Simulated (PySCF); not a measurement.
Ranking problems on computed properties.

Species are written as SMILES; each is one conformer at its optimised geometry, gas phase, non-relativistic unless stated. Electronic properties by PySCF.

Dipoles, sizes and rotational constants follow the conformer. The torsions of the flexible species, by atom-mapped SMILES:
- `[NH2:1][SiH2:2][CH2:3][CH:4]([F:5])[F:6]`: N1–Si2–C3–C4 178°, Si2–C3–C4–F5 59°, H–N1–Si2–C3 175°, H–N1–Si2–C3 -43°
- `[CH2:1]=[C:2][C:3]1([C:4]#[N:5])[CH2:6][CH2:7]1`: C1–C2–C3–C4 64°
- `[CH3:1][O:2][C@H:3]([CH3:4])[C:5]1[CH:6]=[N:7][O:8][CH+:9]1`: C1–O2–C3–C4 -88°, O2–C3–C5–C6 -150°
- `[N:1]#[C:2]/[CH:3]=[C:4]\[CH:5]1[CH2:6][CH2:7]1`: C3–C4–C5–C6 -89°
- `[CH2:1]=[CH:2]/[CH:3]=[CH:4]\[CH2:5][CH:6][S:7][CH3:8]`: C1–C2–C3–C4 180°, C3–C4–C5–C6 -96°, C4–C5–C6–S7 -85°, C5–C6–S7–C8 -42°
- `[CH3:1]/[CH:2]=[N:3]/[C:4](=[O+:5])[CH2:6][CH2:7][CH:8]=[O:9]`: C2–N3–C4–O5 76°, N3–C4–C6–C7 -135°, C4–C6–C7–C8 -43°, C6–C7–C8–O9 -158°
- `[CH3:1][O:2]/[C:3]([SiH3:4])=[CH:5]\[CH2:6][CH:7][F:8]`: C1–O2–C3–Si4 -16°, C3–C5–C6–C7 98°, C5–C6–C7–F8 83°

The conformers of `N[C]([O-])CC/C=C\C=O` [charge -1 and doublet state] aren't listed.

Task: Rank by smallest rotational constant, lowest first (GFN2-xTB).
A. `N[SiH2]CC(F)F`
B. `C#C[C@H]1C=CC[N]1` [radical]
C. `CO[C@H](C)[C]1C=NO[CH+]1` [radical]
D. `C=[C]C1(C#N)CC1` [radical]
E. `C(#N)/C=[C]\C1CC1` [radical]

Result: C (0.900 GHz), A (1.167 GHz), E (1.494 GHz), D (1.738 GHz), B (1.819 GHz).

Task: By how much do the two ends of that ranking differ?

Result: By 0.919 GHz, between `C#C[C@H]1C=CC[N]1` [doublet state] and `CO[C@H](C)[C]1C=NO[CH+]1` [charge +1 and doublet state].

Task: Rank by isotropic g value, highest first (unrestricted B3LYP/pcH-1, mean-field spin–orbit at GFN2-xTB geometries).
A. `C[C@H]1[C]=C(Cl)C(Cl)=C1F` [radical]
B. `C/C=N/C(=[O+])CCC=O` [radical]
C. `N[C]([O-])CC/C=C\C=O` [radical]
D. `C=C/C=C\C[CH]SC` [radical]
E. `[C]1(C(=C(Cl)C(=C1)Cl)F)C` [radical]
F. `N#C/C=[C]\C1CC1` [radical]
G. `CO/C([SiH3])=C\C[CH]F` [radical]
H. `CO[C@H](C)[C]1C=NO[CH+]1` [radical]

Result: E (2.00540), H (2.00456), D (2.00436), C (2.00405), G (2.00365), B (2.00311), F (2.00224), A (2.00169).

Task: By how much do the two ends of that ranking differ?

Result: By 0.00371, between `C[C]1C=C(Cl)C(Cl)=C1F` [doublet state] and `C[C@H]1[C]=C(Cl)C(Cl)=C1F` [doublet state].

Timing: 11 timed runs behind this (inputs of 13 to 19 atoms) took 17 s to 3.2 min of wall time each (median 2 min), on one thread of various AMD EPYC and Arm Neoverse processors (where recorded). Some hosts were shared with other jobs, which can slow a run.
